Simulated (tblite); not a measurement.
C₅H₆Cl₂O₂ (charge +1 and doublet state).
Structure used (GFN2-xTB), in Å, numbered top down from 1:
```xyz
15
C5H6Cl2O2 angstrom
C     -0.8897   -1.2075    1.0171
C     -0.5226    0.2687    0.7768
C     -0.0368    0.5445   -0.5814
O      1.0772   -0.0353   -1.0648
C      2.1330   -0.4017   -0.2745
O      2.1641   -0.3549    0.9068
C     -0.6813    1.4017   -1.4807
Cl    -2.1515    2.1399   -1.1118
Cl    -0.0260    1.6857   -3.0142
H     -1.1745   -1.3342    2.0568
H     -0.0643   -1.8814    0.8070
H     -1.7323   -1.4775    0.3847
H     -1.3583    0.9179    1.0300
H      0.3174    0.4682    1.4688
H      2.9413   -0.7260   -0.9427
```

Computed with GFN2-xTB (tblite): harmonic, unscaled wavenumbers at the GFN2-xTB geometry, gas phase. Errors from tens to a few hundred cm⁻¹ against measured bands are possible. One conformer, not necessarily the lowest. Open shells enter through the occupations alone, without spin polarisation, and single modes of such species can be off by tens of per cent.

Harmonic wavenumbers (cm⁻¹): 45.7, 64.2, 94.7, 140.2, 147.4, 179.4, 229.0, 282.4, 304.8, 344.1, 377.7, 399.2, 546.6, 642.7, 734.7, 813.6, 851.9, 861.7, 922.1, 962.4, 989.9, 1030.4, 1060.8, 1140.1, 1225.7, 1248.2, 1298.8, 1332.0, 1386.3, 1400.1, 1437.5, 1463.7, 1786.3, 2801.6, 2895.7, 3031.9, 3041.2, 3066.4, 3076.5.

A = 1649, B = 835.8, C = 599.6 MHz; mass 167.974 u (most abundant isotopes); point group C1, symmetry number 1; spin multiplicity 2.

**Question.** What is the zero-point energy?

**Answer.** Half the sum of the wavenumbers: 21829 cm⁻¹ = 62.41 kcal/mol.

**Question.** Give the ideal-gas entropy at 500 K and 1 bar in the rigid-rotor, harmonic-oscillator model (classical rotation).

**Answer.** Translation 43.86, rotation 31.88, vibration 49.72, spin (R ln 2) 1.38: S = 126.8 cal/(mol K).

**Question.** And Cp and H(500 K) − H(0)?

**Answer.** Cp = 50.85 cal/(mol K), of which vibrations give 42.90 (their classical limit is 39 R = 77.5); H(500 K) − H(0) = 16.10 kcal/mol without the zero-point energy, 12.13 from vibrations.

**Question.** Which modes carry the vibrational entropy at 500 K?

**Answer.** 45.7 cm⁻¹: 6.02; 64.2 cm⁻¹: 5.35; 94.7 cm⁻¹: 4.58; 140.2 cm⁻¹: 3.80; 147.4 cm⁻¹: 3.71; 179.4 cm⁻¹: 3.32 cal/(mol K); the other 33 give 22.95 together.

**Question.** Blend soft modes into free rotors: weight 1/[1 + (100 cm⁻¹/ν̃)⁴] for the oscillator and the rest for a rotor with moment μB/(μ + B), μ = h/(8π²ν), B = 10⁻⁴⁴ kg m². What vibrational entropy results?

**Answer.** 45.63 cal/(mol K) in place of 49.72, which changes −T·S at 500 K by +2.05 kcal/mol.

**Question.** How do the functions run with temperature in this model?

**Answer.** 
```json
{"T (K)": "100", "S (cal/(mol K))": "74.1", "Cp (cal/(mol K))": "20.2", "H − H(0) (kcal/mol)": "1.38", "G − H(0) (kcal/mol)": "-6.03", "ln q(vib)": "1.96"}
{"T (K)": "200", "S (cal/(mol K))": "91.0", "Cp (cal/(mol K))": "29.3", "H − H(0) (kcal/mol)": "3.88", "G − H(0) (kcal/mol)": "-14.33", "ln q(vib)": "4.91"}
{"T (K)": "300", "S (cal/(mol K))": "104.4", "Cp (cal/(mol K))": "37.3", "H − H(0) (kcal/mol)": "7.21", "G − H(0) (kcal/mol)": "-24.12", "ln q(vib)": "7.69"}
{"T (K)": "800", "S (cal/(mol K))": "153.7", "Cp (cal/(mol K))": "63.2", "H − H(0) (kcal/mol)": "33.40", "G − H(0) (kcal/mol)": "-89.58", "ln q(vib)": "19.66"}
{"T (K)": "1000", "S (cal/(mol K))": "168.4", "Cp (cal/(mol K))": "68.4", "H − H(0) (kcal/mol)": "46.59", "G − H(0) (kcal/mol)": "-121.82", "ln q(vib)": "23.72"}
```

q(vib) and H(0) count from the zero-point level.

Hindered rotation and anharmonicity are outside this model. Other conformers, if any are populated, would add a mixing term that is left out. The structure is chiral; the term R ln 2 for an equal mix with its mirror image is left out.

Cost: the GFN2-xTB harmonic vibrations run behind this (15 atoms in its input) took 0.64 s of wall time on one thread of Arm Neoverse V1, with a peak memory of 0.18 GiB. The host was shared with other jobs, which can slow a run.
